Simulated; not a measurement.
Values are calculated unless marked as measured or tabulated.
Species: neutral actinium. Configuration: [Rn] 6d2 7s1 (not the ground configuration). Code: a radial shooting solver on a logarithmic mesh with Libxc functionals. Model: non-relativistic Kohn-Sham, PBE, spin-polarised, spherical densities, point nucleus; open shells are filled with parallel spins first (spin-orbit coupling, left out, can overturn this in heavy ions); relativity is left out, which matters for an element this heavy.

Radial electron density D(r) = 4 pi r^2 rho(r):

| r (bohr) | D(r) (e/bohr) | spin D(r) |
|---|---|---|
| 0.000662 | 2.488 | 0.0000278 |
| 0.000919 | 4.580 | 0.0000510 |
| 0.001276 | 8.283 | 0.0000921 |
| 0.001757 | 14.42 | 0.000159 |
| 0.002439 | 24.62 | 0.000270 |
| 0.003386 | 40.10 | 0.000430 |
| 0.0047 | 61.25 | 0.000629 |
| 0.006472 | 85.10 | 0.000792 |
| 0.008985 | 106.3 | 0.000768 |
| 0.01247 | 115.3 | 0.000321 |
| 0.01718 | 110.5 | -0.000536 |
| 0.02384 | 107.6 | -0.00101 |
| 0.0331 | 129.1 | 0.00115 |
| 0.04558 | 160.2 | 0.00811 |
| 0.06328 | 157.2 | 0.0194 |
| 0.08784 | 139.2 | 0.0273 |
| 0.1219 | 156.6 | 0.0171 |
| 0.1679 | 136.7 | 0.000448 |
| 0.2331 | 100.2 | 0.0352 |
| 0.3236 | 115.3 | 0.0486 |
| 0.4457 | 72.40 | -0.000763 |
| 0.6186 | 35.64 | 0.104 |
| 0.8588 | 29.83 | 0.110 |
| 1.183 | 13.63 | 0.00868 |
| 1.642 | 7.655 | 0.286 |
| 2.279 | 4.690 | 0.714 |
| 3.164 | 1.672 | 0.799 |
| 4.357 | 0.6579 | 0.583 |
| 6.048 | 0.2395 | 0.238 |
| 8.396 | 0.04479 | 0.0448 |
| 11.56 | 0.003345 | 0.00335 |

D(r) has 4 maxima, at r = 0.0128, 0.0522, 0.132, 0.318 bohr, and minima at 0.0218, 0.0871, 0.231 bohr, inside which lie 1.92, 11.40, 30.65 electrons.

The calculation behind this took 0.32 s of wall time on one thread (processor not recorded).
